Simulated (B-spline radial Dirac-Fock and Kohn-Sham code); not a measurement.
**Cm⁺: photoemission with 45.8 eV photons**

System: the Cm⁺ ion, configuration [Rn] 5f7 7s2.

Calculated with a radial B-spline solver, using the independent-particle Dirac-Slater model, thresholds from Dirac-Fock. The asymmetry parameter β is from the dipole term alone. Kinetic energies are from the vacuum level. Open shells are spread statistically over j, without multiplet splitting.

The last column is dσ/dΩ = σ/(4π) · [1 + β P₂(cos θ)] at θ = 90° from the polarisation vector of linearly polarised light.

```tsv
subshell	electrons	binding (eV)	kinetic (eV)	σ (kb)	β	dσ/dΩ (kb/sr)
5f5/2	3	19.18	26.62	5000	0.55	288
5f7/2	4	17.79	28.01	7420	0.49	447
6p3/2	4	35.44	10.36	2850	1.96	4.92
7s	2	11.91	33.89	44.3	-0.84	5.01
```

Branching ratios of the spin-orbit partners (statistical value in brackets): 5f 1.48 (1.33).

At such low photon energies correlation between channels can change these cross sections by tens of per cent.

Run: 17 s of CPU time on 1 thread of Intel(R) Xeon(R) Platinum 8259CL CPU @ 2.50GHz (shared host), peak memory 0.49 GiB.
